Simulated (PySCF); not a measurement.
C3H5O2Si (doublet state).
SMILES with atom numbers: `[O:1]=[C:2]1[O:3][CH2:4][CH2:5][SiH:6]1` (hydrogens: H7, H8 on C4; H9, H10 on C5; H11 on Si6)

Method: PySCF, UKS B3LYP, pcH-1 on C H O Si, non-relativistic, mean-field spin-orbit, GIAO. One conformer (not necessarily the lowest) at the GFN2-xTB geometry, without solvent, vibrations or thermal averaging. Couplings are sensitive to structure, and on GFN2-xTB geometries they can be far from those on DFT ones, by a factor of two or more for some ions and for spin on atoms past the first row. Stability of the SCF solution: not tested.

Principal values of hyperfine tensors in MHz (contact, dipolar and spin–orbit terms together), for some of the nuclei:

```json
{"atom": "Si6", "isotope": "29Si", "A1": "-672.12", "A2": "-413.16", "A3": "-409.76"}
{"atom": "H11", "isotope": "1H", "A1": "49.46", "A2": "60.62", "A3": "66.86"}
{"atom": "H9", "isotope": "1H", "A1": "25.52", "A2": "26.77", "A3": "37.43"}
{"atom": "C2", "isotope": "13C", "A1": "16.02", "A2": "20.02", "A3": "28.00"}
{"atom": "H10", "isotope": "1H", "A1": "13.62", "A2": "15.93", "A3": "20.81"}
{"atom": "C5", "isotope": "13C", "A1": "9.74", "A2": "10.75", "A3": "20.68"}
{"atom": "C4", "isotope": "13C", "A1": "10.36", "A2": "11.13", "A3": "14.10"}
{"atom": "O3", "isotope": "17O", "A1": "-13.80", "A2": "-1.86", "A3": "0.57"}
```

Task: Give the isotropic coupling of each nucleus in MHz and in mT (g = 2.0036), and the anisotropic part.

Result: a_iso is a third of the trace, T = A − a_iso, and a(mT) = a(MHz)/(g × 13.996). The tensors hold a spin–orbit part: the run splits a_iso into a_FC + a_SO, and T includes its anisotropic share.

```tsv
atom	a_iso (MHz)	a_FC	a_SO	a_iso (mT)	T1	T2	T3
Si6	-498.35	-499.34	1.00	-17.771	-173.77	85.19	88.58
H11	58.98	58.96	0.02	2.103	-9.52	1.64	7.88
H9	29.91	29.91	0.00	1.066	-4.39	-3.14	7.53
C2	21.35	21.37	-0.02	0.761	-5.33	-1.33	6.65
H10	16.79	16.78	0.01	0.599	-3.17	-0.86	4.03
C5	13.72	13.69	0.04	0.489	-3.99	-2.97	6.96
C4	11.86	11.86	0.00	0.423	-1.50	-0.73	2.24
O3	-5.03	-5.03	0.00	-0.179	-8.77	3.17	5.60
```

Task: What spin density at the nucleus of H9 lies behind its contact coupling (g_N = 5.58569)?

Result: a_FC = (2μ0/3) gₑ μB g_N μN ρ(0)/(2S·h) = 800.24 MHz × g_N × ρ(0)/(2S), with ρ in bohr⁻³. With a_FC = 29.91 MHz and 2S = 1, ρ(0) = 0.006692 bohr⁻³. In magnitude that is 2.1 % of the 1/π = 0.318 of a free hydrogen atom.

Task: O1 (17O, g_N = -0.75752) isn't in the table. Its spin density at the nucleus is 0.003929 bohr⁻³. What is its contact coupling?

Result: By the same relation, a_FC = -2.38 MHz. Its full tensor has the principal values -17.85, 4.17, 6.55 MHz.

Task: Name the largest traceless tensor T of the table and describe it.

Result: Si6: -173.8, 85.2, 88.6 MHz (the dipolar term alone has -172.9, 84.8, 88.1), axial, in the ratio +1:+1:−2, the form that spin in one p orbital centred on that nucleus gives (the nuclear moment is negative).

Task: What first-order splitting does H11 cause when the field lies along A1, A2 or A3 of its tensor (g taken as isotropic, no quadrupole term)?

Result: 2 lines (I = 1/2), spaced by |A_i|/(g × 13.996): 1.76, 2.16, 2.38 mT along the axes of A1, A2 and A3.

Timing: the PySCF run behind this (11 atoms in its input) took 43 s (wall time) on one thread of Arm Neoverse V1, with a peak memory of 0.72 GiB. The host was shared with other jobs, which can slow a run.
